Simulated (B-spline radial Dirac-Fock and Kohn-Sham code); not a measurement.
X-ray form factors of radon in several charge states

Model: Dirac-Fock orbitals of the configuration average with a finite nucleus. Program: an atomic code on a B-spline grid.

Configurations: Rn⁸⁰⁺ [He] 2s2 2p2; Rn⁸¹⁺ [He] 2s2 2p1; Rn⁸²⁺ [He] 2s2; Rn⁸³⁺ [He] 2s1; Rn⁸⁴⁺ 1s2; Rn⁸⁵⁺ 1s1. The first column is f₀ of Rn⁸⁰⁺, the others are differences from it.

```
s (Å⁻¹)  Rn⁸⁰⁺  Δ Rn⁸¹⁺  Δ Rn⁸²⁺  Δ Rn⁸³⁺  Δ Rn⁸⁴⁺  Δ Rn⁸⁵⁺
      0  6.000   -1.000   -2.000   -3.000   -4.000   -5.000
    0.1  5.999   -1.000   -1.999   -2.999   -3.999   -4.999
    0.2  5.995   -0.999   -1.998   -2.996   -3.995   -4.995
    0.3  5.989   -0.997   -1.995   -2.992   -3.989   -4.989
    0.4  5.980   -0.996   -1.991   -2.986   -3.981   -4.981
    0.5  5.969   -0.993   -1.986   -2.978   -3.970   -4.970
    0.7  5.940   -0.986   -1.973   -2.957   -3.942   -4.941
    0.9  5.901   -0.977   -1.955   -2.930   -3.904   -4.902
    1.1  5.852   -0.967   -1.934   -2.896   -3.858   -4.855
    1.4  5.764   -0.947   -1.894   -2.833   -3.773   -4.768
```

Values without a named source are computed, but for edge energies of neutral atoms, which are taken from tables.
